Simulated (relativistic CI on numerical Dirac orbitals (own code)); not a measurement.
## Ds XC: q coefficients and field-shift factors

Computed by Dirac-Coulomb-Breit CI, separate exchange-only KLI orbitals for each configuration, derivatives by finite differences, unscaled Slater integrals, QED left out (own radial code, finite nucleus).

CI space (outside the closed core [Ne]): 3s2.3p6.3d3, 3s2.3p5.3d4, 3s.3p6.3d4, 3p6.3d5, 3s2.3p6.3d2.4s, 3s2.3p6.3d2.4p, 3s2.3p6.3d2.4d, 3s2.3p5.3d3.4s. Levels of other configurations are missing.

With x = (α/α₀)² − 1 an excitation energy changes as ω = ω₀ + qx; K = 2q/ω₀ is the relative enhancement. Terms are leading LS components, so labels can repeat. The field-shift factor is F = δν/δ⟨r²⟩ for the transition from the lowest level.

Lowest level 3s2.3p6.3d3 2D_3/2.

```csv
Level,ω₀ (cm⁻¹),q (cm⁻¹),F (GHz/fm²)
3s2.3p6.3d3 4F_5/2,3654835,3.96e+06,912
3s2.3p6.3d3 4P_3/2,3735822,3.966e+06,915
3s2.3p6.3d3 2H_9/2,3750707,3.906e+06,913
3s2.3p6.3d3 2G_7/2,3778453,3.929e+06,913
3s2.3p6.3d3 4P_1/2,3807114,3.958e+06,912
3s2.3p5.3d4 2P°_3/2,4027070,538600,743
3s2.3p6.3d3 2D_5/2,4159469,3.992e+06,934
3s2.3p6.3d3 4F_7/2,7416746,7.92e+06,1830
3s2.3p6.3d3 4F_9/2,7471491,7.896e+06,1830
3s2.3p6.3d3 4P_3/2,7571600,7.948e+06,1830
3s2.3p6.3d3 2H_11/2,7576617,7.869e+06,1840
3s2.3p5.3d4 4D°_5/2,7592015,4.48e+06,1650
3s2.3p6.3d3 2P_1/2,7608529,7.939e+06,1830
```

At this charge energies of transitions that change n are usually good to better than 1 %, and those within a shell (Δn = 0) to a few per cent.

Problem. Which transition from the lowest level has the largest |K|?

Solution. 3s2.3p6.3d3 4F_5/2 at 3654835 cm⁻¹, K = 2.17.
